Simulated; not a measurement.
Species: Ac I. Configuration: [Rn] 6d1 7s2. Method: scalar-relativistic Kohn-Sham, r2SCAN, spin-polarised, spherical densities, finite nucleus; open shells are filled with parallel spins first (spin-orbit coupling, left out, can overturn this in heavy ions); meta-GGA in the generalised Kohn-Sham scheme; Fermi nuclear charge, rms radius 5.6697 fm; hard spherical wall at 7 bohr; computed with a radial shooting solver on a logarithmic mesh with Libxc functionals. Some entries of the table are withheld. Estimate them.

| orbital | occ. | eigenvalue (hartree) | r(max) (bohr) | <1/r> (bohr^-1) |
|---|---|---|---|---|
| 1s down | 1 | -3936.293 | 0.008616 | 115.7 |
| 1s up | 1 | -3936.293 | 0.008616 | 115.7 |
| 2s up | 1 | -727.9325 | 0.05078 | 27.27 |
| 2s down | 1 | -727.9318 | 0.05078 | 27.27 |
| 2p up | 3 | -611.4837 | 0.04302 | 23.16 |
| 2p down | 3 | -611.4832 | 0.04302 | 23.16 |
| 3s up | 1 | -181.9977 | 0.1434 | 10.09 |
| 3s down | 1 | -181.9976 | 0.1434 | 10.09 |
| 3p up | 3 | -149.2593 | 0.1454 | 8.917 |
| 3p down | 3 | -149.2592 | 0.1454 | 8.917 |
| 3d up | 5 | -119.2598 | 0.1188 | 8.295 |
| 3d down | 5 | -119.2594 | 0.1189 | 8.295 |
| 4s up | 1 | -45.48133 | 0.3203 | 4.379 |
| 4s down | 1 | -45.48097 | 0.3203 | 4.379 |
| 4p up | 3 | -34.73188 | 0.3406 | 3.888 |
| 4p down | 3 | -34.73161 | 0.3406 | 3.888 |
| 4d up | 5 | -23.33713 | 0.3444 | 3.508 |
| 4d down | 5 | -23.33676 | 0.3444 | 3.508 |
| 4f up | 7 | -11.09922 | 0.3027 | 3.152 |
| 4f down | 7 | -11.09876 | 0.3027 | 3.152 |
| 5s up | 1 | -9.74280 | 0.6751 | 1.933 |
| 5s down | 1 | -9.74101 | 0.6751 | 1.933 |
| 5p up | 3 | -6.50491 | 0.7485 | 1.675 |
| 5p down | 3 | -6.50327 | 0.7485 | 1.675 |
| 5d up | 5 | -2.94097 | 0.8559 | 1.371 |
| 5d down | 5 | -2.93986 | 0.8560 | 1.371 |
| 6s up | 1 | -1.46686 | 1.470 | 0.8110 |
| 6s down | 1 | -1.46313 | 1.468 | 0.8148 |
| 6p up | 3 | -0.71166 | 1.757 | 0.6438 |
| 6p down | 3 | -0.69728 | 1.748 | 0.6506 |
| 7s up | 1 | -0.09576 | 3.670 | 0.3255 |
| 7s down | 1 | -0.07593 | 3.722 | 0.3183 |
| 6d up | 1 | -0.03458 | 2.667 | 0.3926 |
| 6d down | 0 | -0.00838 | 2.667 | 0.3911 |
| 7p up | 0 | 0.07620 | 4.357 | 0.2985 |
| 7p down | 0 | 0.08912 | 4.363 | 0.2943 |
| 7d up | 0 | 0.38856 | (1) | (2) |
| 7d down | 0 | 0.40788 | (3) | (4) |

Answer. 
(1) 7d up r(max) (bohr): 5.130
(2) 7d up <1/r> (bohr^-1): 0.3429
(3) 7d down r(max) (bohr): 5.142
(4) 7d down <1/r> (bohr^-1): 0.3520

The calculation behind this took 0.33 s of wall time on one thread (processor not recorded).
